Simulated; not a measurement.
```yaml
crystal:
  periodic: [false, false, false]
  atoms:
    - {symbol: Hf, position_ang: [0.052841, 0.441352, 0.114673]}
    - {symbol: C, position_ang: [-1.367087, -0.503965, 1.837844]}
    - {symbol: C, position_ang: [-0.176269, -1.281994, 1.901030]}
    - {symbol: C, position_ang: [1.175742, -0.841647, 1.839198]}
    - {symbol: C, position_ang: [1.674468, 0.506656, 2.009562]}
    - {symbol: C, position_ang: [0.955296, 1.711312, 2.038173]}
    - {symbol: C, position_ang: [-0.488405, 1.902997, 2.036665]}
    - {symbol: C, position_ang: [-1.496846, 0.927158, 2.009408]}
    - {symbol: H, position_ang: [-2.309500, -1.064787, 1.751335]}
    - {symbol: H, position_ang: [-0.320632, -2.369736, 1.792309]}
    - {symbol: H, position_ang: [1.939434, -1.628756, 1.753019]}
    - {symbol: H, position_ang: [2.771462, 0.606050, 1.987119]}
    - {symbol: H, position_ang: [1.555043, 2.633680, 2.062721]}
    - {symbol: H, position_ang: [-0.826889, 2.949820, 2.060968]}
    - {symbol: H, position_ang: [-2.529948, 1.309295, 1.986554]}
    - {symbol: C, position_ang: [-0.103053, -0.873240, -2.043852]}
    - {symbol: C, position_ang: [-0.283045, -2.365244, -2.056789]}
    - {symbol: C, position_ang: [-1.144848, 0.108271, -2.069517]}
    - {symbol: C, position_ang: [-0.547157, 1.407078, -2.120364]}
    - {symbol: C, position_ang: [0.870771, 1.235906, -2.119289]}
    - {symbol: C, position_ang: [1.142228, -0.167642, -2.067696]}
    - {symbol: H, position_ang: [0.556161, -2.881382, -1.549609]}
    - {symbol: H, position_ang: [-0.327683, -2.751252, -3.098457]}
    - {symbol: H, position_ang: [-1.222858, -2.666679, -1.553016]}
    - {symbol: H, position_ang: [-2.221343, -0.108572, -2.078942]}
    - {symbol: H, position_ang: [-1.083544, 2.362902, -2.175432]}
    - {symbol: H, position_ang: [1.619319, 2.036636, -2.172856]}
    - {symbol: H, position_ang: [2.136329, -0.634217, -2.074751]}
basis:
  gaussian: {orbitals: def2-TZVP, initial_orbitals: start.molden}
magnetization: {spin_polarized: true, initial_magnetization: 2}
hamiltonian: {xc: pbe0, dispersion: d4}
scf: {omitted_lower_state_checks: [starts]}
output: {orbitals: {seedname: orbitals}}
```

The file start.molden holds the orbitals of an earlier run on this structure, at another level or in another basis.

```sh
$ dft run in.yaml --threads 4 --pin off --events-out ev --progress --plain --max-ram 6963MiB
```

(1) Does this run fit into the memory that it is given?

Results:

(1) No. It has 527 basis functions, and the program plans for 9 GiB where 7 GiB are given.

Timing: the PBE0-D4/def2-TZVP single point behind this (28 atoms in its input) lasted 19 s of wall time on 4 threads of Arm Neoverse V1. The host was shared, so the time is rough. The program was a development build.
